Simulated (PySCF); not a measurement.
**From PBE0/IGLO-III to PBE0/def2-TZVP: the mean 1H shielding of 8 molecules**

All runs: PySCF with density fitting, gas phase, non-relativistic, closed shells, each molecule at its own PBE0-D3(BJ)/def2-SVP geometry. Shieldings use GIAOs. Basis functions per molecule: 264–298 in IGLO-III, 209–247 in def2-TZVP.

Mean 1H shielding (ppm):

```
       molecule  PBE0/IGLO-III  PBE0/def2-TZVP
C=N/C=C\S[SiH3]          25.13           25.21
C=C/C=N\[SiH2]S          25.61           25.68
        BB(C)SC          27.74           27.86
      FBc1cccs1          24.10               ?
 CN1[SiH2]CC1=S          27.70           27.81
 CS[Si@H](C)C#N          29.44           29.59
   N#CCSC[SiH3]          28.05           28.18
CS[SiH2][SiH2]N          28.50           28.62
```

**Question.** Predict the missing value of `FBc1cccs1` from the other molecules.

**Answer.** The basis change moves the other 7 molecules by +0.11 ppm on average (standard deviation 0.03), which puts `FBc1cccs1` at 24.10 + 0.11 = 24.21 ppm. A straight line through the pairs, y = 1.017x − 0.36, gives 24.15 ppm. The run gave 24.16 ppm: the mean change misses by 0.05, the line by 0.01 ppm.

**Question.** Which of the two rules would one have trusted beforehand?

**Answer.** Leaving out each listed molecule in turn and predicting it from the rest, the mean change misses by 0.025 ppm on average and the line by 0.011; so the fitted line, and for `FBc1cccs1` it was the closer one.

**Question.** Is the change the same for all, and does it alter the order of the molecules?

**Answer.** Among the 7 molecules with both values given it runs from +0.07 ppm for `C=C/C=N\[SiH2]S` to +0.15 ppm for `CS[Si@H](C)C#N`; `FBc1cccs1` moves by +0.06 ppm, outside this range. The change is of one sign for all of them. No pair among the 7 changes order.

The figures describe these molecules alone; neither level is taken as the truth.

Wall time of the runs with 11 to 14 atoms in the input: PBE0/def2-TZVP NMR shielding (8 runs), 23 to 59 s each; PBE0/IGLO-III NMR shielding (8 runs), 32 to 64 s each. They ran on one thread of various Arm Neoverse and Intel Xeon processors. The times give a sense of scale, and aren't a controlled comparison. The hosts were shared with other jobs, which can slow a run.
